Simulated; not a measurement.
A set of 12 reactions (substitution), with CCSD(T)/CBS values in kJ/mol:

```csv
reaction,ΔE
`C=CCN[SiH3]` + `OBS` → `C=CSBO` + `CN[SiH3]`,21.1
`CN(C)[SiH](C)C` + `[OH][GaH][SeH]` → `C[O][GaH][SeH]` + `C[SiH2]N(C)C`,106.0
`CC(=O)Br` + `O[SiH3]` → `CC(=O)O[SiH3]` + HBr,-32.5
`CC(C)(C)C[SiH3]` + `BO` → `BOC[SiH3]` + `CC(C)C`,66.5
`C=CCOC(F)(F)F` + `[OH][AlH2]` → `C=CC[O][AlH2]` + `OC(F)(F)F`,11.5
`C[AsH][SiH3]` + `[OH][Sn][F]` → `C[O][Sn][F]` + `[SiH3][AsH2]`,56.3
`[CH3][Al]([NH2])[CH]=O` + `OB(O)Br` → `COB(O)Br` + `[NH2][AlH][CH]=O`,97.6
`S[SiH2]CCl` + H₂Se → `S[SiH2]C[SeH]` + HCl,-24.5
`C[N](C)[In]([Cl])[Cl]` + `N=CCN` → `C/N=C\CN` + `C[NH][In]([Cl])[Cl]`,13.7
`CC1CCC1` + H–F → `FC1CCC1` + CH₄,21.3
`C#CCC[SiH3]` + `CC=N` → `C#C/N=C\C` + `CC[SiH3]`,23.5
`CC1BO1` + H₂Se → `[SeH]C1BO1` + CH₄,1.2
```

Program: an electronic-structure code. Geometries: PBE0-D4/def2-TZVP. ΔE: electronic, gas phase. CCSD(T)/CBS adds triple-zeta CCSD(T) − MP2 to the extrapolated MP2 energy (def2 sets, frozen cores). This one scheme is used for every species. Double bonds are as drawn, so ΔE can hold a change between cis and trans. DFT in def2-TZVPP. B3LYP here is the variant with VWN-RPA as its local correlation; programs differ in this. Elements past krypton have def2 core potentials. For As, Br, Ga, In, Se, Sn outer-core shells are correlated without core-valence functions, which leaves a few kJ/mol of doubt a bond. Scalar relativity is left out up to krypton. Each species was taken in one conformer, which may not be the lowest.

Give the mean, mean absolute and largest difference (level minus CCSD(T)/CBS, kJ/mol) for: PBE-D4, r2SCAN-D4, B3LYP-D4, B2PLYP, B3LYP, HF/def2-TZVPP, MP2/def2-TZVPP, SCS-MP2/def2-TZVPP, CCSD/def2-TZVPP, HF/def2-QZVPP, MP2/def2-QZVPP, HF/CBS(def2), MP2/CBS(def2), CCSD/CBS(def2). (Estimate.)

The calculation gave: 
| level | mean | mean absolute | largest |
| --- | --- | --- | --- |
| PBE-D4 | -5.4 | 7.7 | -22.8 |
| r2SCAN-D4 | -4.4 | 5.9 | -20.0 |
| B3LYP-D4 | -6.3 | 7.6 | -16.3 |
| B2PLYP | -4.9 | 6.2 | -15.6 |
| B3LYP | -8.2 | 10.7 | -29.0 |
| HF/def2-TZVPP | -8.4 | 14.2 | -29.2 |
| MP2/def2-TZVPP | 1.6 | 4.4 | 9.1 |
| SCS-MP2/def2-TZVPP | -1.2 | 2.0 | -4.6 |
| CCSD/def2-TZVPP | -1.6 | 3.5 | -7.7 |
| HF/def2-QZVPP | -8.4 | 14.2 | -29.7 |
| MP2/def2-QZVPP | 2.4 | 4.9 | 9.4 |
| HF/CBS(def2) | -8.4 | 14.2 | -29.8 |
| MP2/CBS(def2) | 3.0 | 5.4 | 10.0 |
| CCSD/CBS(def2) | -0.3 | 2.0 | -3.8 |

The largest T1 diagnostic in the set is 0.018, for `[OH][Sn][F]` (customary mark 0.02).

CCSD(T)/CBS is a level of theory with its own doubt, and the functionals carry their triple-zeta basis error, so these figures describe this set and don't rank the functionals.

Wall-clock times of runs on species here (2 to 20 atoms): PBE-D4/def2-TZVPP single point (46 runs), 0.2 to 8 s each on 2 to 4 threads, plus one NVIDIA H100 GPU for 5 of the runs; r2SCAN-D4/def2-TZVPP single point (46 runs), 0.5 to 9.5 s each on 2 to 4 threads, plus one NVIDIA H100 GPU for 5 of the runs; MP2/def2-QZVPP single point (37 runs), 4.2 to 49 s each on 2 to 4 threads, plus one NVIDIA H100 GPU for 5 of the runs; PBE0-D4/def2-TZVP vibrational analysis (36 runs), 1.2 s to 4.2 min each on 2 to 4 threads, plus one NVIDIA H100 GPU for 2 of the runs. They ran on various AMD EPYC, Arm Neoverse and Intel Xeon processors (where recorded). Some hosts and some GPUs were shared, so the times are rough. The program was a development build.
